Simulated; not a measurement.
Pulling on the Al1–Br4 bond in AlBrFH (SMILES [F][AlH][Br]) (multiplicity 1 held, fragments rigid). Energies count from the point at 2.246 Å.
Geometry at that point (charge 0, multiplicity 1):
```xyz
4

Al     0.14259    -1.02186     0.68600
H     -0.74582    -2.28638     0.87331
F      1.56773    -0.90211     1.50145
Br    -0.43478     0.67684    -0.66584
```

Restricted levels (R-, RO-) in cc, def2 and unpolarised 6-31G sets keep to the state of the molecule at rest. Active spaces are followed from a long bond inwards. Levels need not reach the same state.

Frozen-core correlation. Filled d and f shells under p-block atoms count as core.

Run with Gaussian orbitals. Each number belongs to the level named beside it.

R-PBE/def2-TZVPP gives 109.25 kcal/mol for the energy at R = 7.189 Å.

### Question
Where do these levels fall relative to PBE: R-r2SCAN/def2-TZVPP, R-B3LYP/def2-TZVPP, R-wB97X-V/def2-TZVPP, R-MP2/def2-TZVPP, R-CCSD(T)/def2-TZVPP, SC-NEVPT2 on CASSCF(6,4)/def2-TZVPP, FIC-MRCISD+Q on CASSCF(6,4)/def2-TZVPP.

### Answer
R-r2SCAN/def2-TZVPP 10.16; R-B3LYP/def2-TZVPP 9.27; R-wB97X-V/def2-TZVPP 44.43; R-MP2/def2-TZVPP 17.00; R-CCSD(T)/def2-TZVPP -62.50; SC-NEVPT2 on CASSCF(6,4)/def2-TZVPP -4.53; FIC-MRCISD+Q on CASSCF(6,4)/def2-TZVPP -4.66 kcal/mol. 4 of 7 lie above PBE; the widest gap is to R-CCSD(T)/def2-TZVPP. With the bond pulled this far, coupled cluster on a closed-shell reference breaks down and falls far below the two multireference levels: its value is a failure of the method, not the bond's true energy.

Doubts at one or more of the structures used: a restricted determinant that unrestricted orbitals would lower (R-PBE/def2-TZVPP, R-r2SCAN/def2-TZVPP, R-B3LYP/def2-TZVPP, R-wB97X-V/def2-TZVPP, R-MP2/def2-TZVPP, R-CCSD(T)/def2-TZVPP); other coupled-cluster roots lie near (R-CCSD(T)/def2-TZVPP); T1 above 0.05 (R-CCSD(T)/def2-TZVPP); active orbitals that take no part (SC-NEVPT2 on CASSCF(6,4)/def2-TZVPP, FIC-MRCISD+Q on CASSCF(6,4)/def2-TZVPP).
